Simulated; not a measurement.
Reaction (redistribution): `[CH3][GeH]([F])[SiH3]` + `[NH2][Ga]([NH2])[NH2]` → `[NH2][GeH]([F])[SiH3]` + `[CH3][Ga]([NH2])[NH2]`

Computed with an electronic-structure code on PBE0-D4/def2-TZVP structures; ΔE is electronic, products minus reactants. CBS: MP2 limit from def2 TZ/QZ plus the TZ coupled-cluster correction, frozen cores. DFT in def2-TZVPP. B3LYP here is the variant with VWN-RPA as its local correlation; programs differ in this. For Ga, Ge outer-core shells are correlated without core-valence functions, which leaves a few kJ/mol of doubt a bond. Scalar relativity is left out up to krypton. One conformer a species, not always the lowest.

(1) Is it downhill or uphill in electronic energy at CCSD(T)/CBS, and by how much? (Best estimate.)

(2) What do these levels give: PBE-D4, r2SCAN-D4, PBE0-D4, ωB97M-V, B2PLYP, PBE, B3LYP, HF/def2-TZVPP, MP2/def2-TZVPP, CCSD/def2-TZVPP, HF/def2-QZVPP, HF/CBS(def2)? (Best estimate.)

Largest T1 diagnostic among the species: 0.012.

## Answers

(1) The program gave: Uphill: ΔE = +9.0 kJ/mol.

(2) The program gave: PBE-D4 4.6, r2SCAN-D4 6.8, PBE0-D4 6.9, ωB97M-V 5.3, B2PLYP 6.8, PBE 4.6, B3LYP 5.8, HF/def2-TZVPP 10.4, MP2/def2-TZVPP 8.4, CCSD/def2-TZVPP 9.3, HF/def2-QZVPP 11.0, HF/CBS(def2) 11.1 kJ/mol.

Wall-clock times of runs on species here (10 to 11 atoms): PBE-D4/def2-TZVPP single point (4 runs), 1.4 to 2.8 s each; CCSD(T)/def2-TZVPP single point (4 runs), 34 s to 3.7 min each. They ran on 4 threads of Arm Neoverse V1 or Arm Neoverse V2 (where recorded). Some hosts were shared with other jobs. The program was a development build.
